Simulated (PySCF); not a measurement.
Al(F)(Me)2(SH2) (C2H8AlFS), SMILES S.[CH3][Al]([CH3])[F] (of its parts, which are bonded in the computed structure), neutral, multiplicity 1.

The structure is a stationary point at ωB97X-D3(BJ)/def2-SVP. The structure was generated by enumeration; whether it is a known compound was not checked.

All values below come from PBE/def2-TZVP run with PySCF.

Isolated molecule, no solvent.

- total energy: -821.16492 hartree
- highest occupied level: -6.11 eV
- lowest empty level: -1.55 eV
- orbital gap: 4.56 eV
- dipole moment: 3.03 D
- quadrupole, principal values (traceless, Buckingham form, about the centre of nuclear charge): -8.74, -0.72, 9.46 D·Å
- mean static polarisability: 73.1 bohr³ (10.83 Å³)
- polarisability, principal values: 63.0, 77.2, 79.0 bohr³
